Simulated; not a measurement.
A made-up structure of C2H2AlO, doublet:

```
6
angstrom
C 1.8065 -2.0557 1.0529
C 1.0534 -1.0531 0.7838
O 0.2954 -0.1317 0.4102
Al -0.7816 0.8333 -0.5211
H -1.1614 0.2525 -1.9269
H 2.3737 -2.7927 1.5614
```

It is relaxed with PBE-D4/def2-SVP and then PBE0-D4/def2-TZVP. Atoms count as bonded within 1.22 times the sum of their covalent radii (H–H: 0.88 Å). The end point is not checked to be a true minimum.

(1) Does its bonding change? (Judge from chemistry; the calculation decides.)

Answers

(1) The calculation gives: No: no bond forms or breaks.

Where it ends: The first stage lowers the energy by 0.30 eV in 13 steps. It ends as C₂H₂AlO ([CH][C][O][AlH]):
C1  (1.800, -1.946, 1.280)
C2  (1.068, -1.345, 0.542)
O3  (0.291, -0.724, -0.261)
Al4  (-0.630, 0.732, -0.361)
H5  (-1.391, 0.818, -1.765)
H6  (2.449, -2.483, 1.926)
(Å)

Labels in which every atom is bracketed show which atoms are joined, not bond orders.

For scale, one of the runs: PBE0-D4/def2-TZVP relaxation, 142 basis functions, launched by `dft run in.yaml --threads 2 --pin off --events-out ev --progress --plain --max-ram 4352MiB`. Hardware: 2 CPU threads of an Arm Neoverse V2, shared host. Wall time about 25 s.
